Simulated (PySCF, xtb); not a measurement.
Al(OH)3(NH3) (AlH6NO3), SMILES N.[OH][Al]([OH])[OH] (of its parts, which are bonded in the computed structure), neutral, multiplicity 1. One conformer was computed; it need not be the lowest.

Harmonic wavenumbers (cm⁻¹) from xtb with GFN2-xTB at its own minimum, in rising order: 97, 98, 113, 206, 206, 207, 280, 282, 302, 349, 351, 368, 407, 424, 425, 661, 861, 862, 1156, 1493, 1493, 3446, 3465, 3466, 3822, 3824, 3824.

Question: What does PySCF 2.14.0 with B3LYP-D3(BJ)/def2-SVP give at its own minimum? (Estimate from the structure and the level; the computed values follow.)

Answer: 61, 61, 156, 189, 189, 238, 250, 250, 298, 478, 602, 602, 615, 634, 634, 696, 879, 879, 1161, 1615, 1615, 3460, 3589, 3589, 3922, 3922, 3923. Paired by order, the mean absolute difference is 88 cm⁻¹ and the zero-point energies are 46.4 and 49.3 kcal/mol.
